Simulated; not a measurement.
An input meant for Hf(C5H4Me)2(CCH)2 (C₁₆H₁₆Hf) (charge 0, singlet).

```yaml
crystal:
  periodic: [false, false, false]
  atoms:
    - {symbol: Hf, position_ang: [0.062122, 0.289104, -0.141011]}
    - {symbol: C, position_ang: [0.295273, 0.343098, 2.415574]}
    - {symbol: C, position_ang: [1.647282, 0.434277, 3.058068]}
    - {symbol: C, position_ang: [-0.544729, 1.440525, 2.040005]}
    - {symbol: C, position_ang: [-1.742748, 0.924282, 1.467675]}
    - {symbol: C, position_ang: [-1.655585, -0.504432, 1.486891]}
    - {symbol: C, position_ang: [-0.405961, -0.856495, 2.076178]}
    - {symbol: H, position_ang: [2.271520, -0.441572, 2.794315]}
    - {symbol: H, position_ang: [1.556607, 0.468916, 4.164823]}
    - {symbol: H, position_ang: [2.180384, 1.347010, 2.728243]}
    - {symbol: H, position_ang: [-0.290595, 2.500400, 2.158231]}
    - {symbol: H, position_ang: [-2.586628, 1.517290, 1.093502]}
    - {symbol: H, position_ang: [-2.422662, -1.205969, 1.135986]}
    - {symbol: H, position_ang: [-0.029090, -1.874310, 2.229105]}
    - {symbol: C, position_ang: [-0.981316, -0.932523, -2.126176]}
    - {symbol: C, position_ang: [-1.195800, -2.417832, -2.112150]}
    - {symbol: C, position_ang: [-1.905800, 0.069548, -1.699364]}
    - {symbol: C, position_ang: [-1.326150, 1.355908, -1.928908]}
    - {symbol: C, position_ang: [-0.040777, 1.155511, -2.516177]}
    - {symbol: D, position_ang: [0.177044, -0.246982, -2.621968]}
    - {symbol: H, position_ang: [-0.254235, -2.955185, -1.886973]}
    - {symbol: H, position_ang: [-1.561531, -2.768188, -3.101099]}
    - {symbol: H, position_ang: [-1.950126, -2.714605, -1.357014]}
    - {symbol: H, position_ang: [-2.903229, -0.123474, -1.284342]}
    - {symbol: H, position_ang: [-1.788597, 2.325755, -1.705348]}
    - {symbol: H, position_ang: [0.665916, 1.942096, -2.801662]}
    - {symbol: H, position_ang: [1.082388, -0.732594, -3.005168]}
    - {symbol: C, position_ang: [1.464202, 1.999241, -0.092698]}
    - {symbol: C, position_ang: [2.315731, 2.899689, -0.037744]}
    - {symbol: H, position_ang: [3.070921, 3.675215, 0.000467]}
    - {symbol: C, position_ang: [1.467712, -1.424009, -0.144078]}
    - {symbol: C, position_ang: [2.295738, -2.347909, -0.143379]}
    - {symbol: H, position_ang: [3.032719, -3.141784, -0.143792]}
basis:
  gaussian: {orbitals: def2-TZVP, fitting: {mean_field: def2-universal-jkfit}}
hamiltonian: {xc: {name: PBE}}
```

```sh
$ dft run in.yaml --threads 2 --pin off --events-out ev --progress --plain --max-ram 32768MiB --backend cuda --devices 0, --max-vram 18GiB
```

It prints (some lines left out):

```
Error: YAML parse error: error: line 23 column 16: `D` is not an element symbol (H … Og, case-exact)
21 |     - {symbol: C, position_ang: [-1.326150, 1.355908, -1.928908]}
22 |     - {symbol: C, position_ang: [-0.040777, 1.155511, -2.516177]}
23 |     - {symbol: D, position_ang: [0.177044, -0.246982, -2.621968]}
24 |     - {symbol: H, position_ang: [-0.254235, -2.955185, -1.886973]}
25 |     - {symbol: H, position_ang: [-1.561531, -2.768188, -3.101099]}
```

In this input an element symbol is wrong. The input was rejected before any iteration.

The calculation behind this (33 atoms in its input) lasted 0.05 s of wall time on one NVIDIA H100 GPU, with 2 threads of AMD EPYC 7R13. The host and GPU were shared, so the time is rough. The program was a development build.
